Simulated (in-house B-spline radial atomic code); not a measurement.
Successive ionisation energies of rutherfordium; each step leads to the configuration of the next row (after the last: [Kr] 4d10 4f7). Dirac energy differences include first-order Breit, QED and recoil terms. NIST's values go from ground level to ground level; the uncertainty of those that are theory runs from under 0.1 % in few-electron ions to several per cent in heavy many-electron ones. Computed with an all-electron radial atomic-structure program (B-spline basis): Dirac-Hartree-Fock, average of the configuration, finite nuclei.

For ions that NIST doesn't list, the configuration is carried over from the isoelectronic series.

```tsv
ion	configuration	ionisation energy (eV)	highest orbital	largest mean radius (bohr)
Rf46+	[Kr] 4d10 4f12	2431.8	4f7/2	0.28856
Rf47+	[Kr] 4d10 4f11	2514.6	4f7/2	0.28696
Rf48+	[Kr] 4d10 4f10	?	?	?
Rf49+	[Kr] 4d10 4f9	?	?	?
Rf50+	[Kr] 4d10 4f8	2769.3	4f7/2	0.28321
```

Fill in the row of Rf48+.

ionisation energy (eV): 2598.5; highest orbital: 4f7/2; largest mean radius (bohr): 0.28565.

Fill in the row of Rf49+.

ionisation energy (eV): 2683.4; highest orbital: 4f7/2; largest mean radius (bohr): 0.28443.

Cost: 6 timed runs behind this took 0.53 to 1.4 s of wall time each (median 0.75 s), on one thread (processor not recorded).
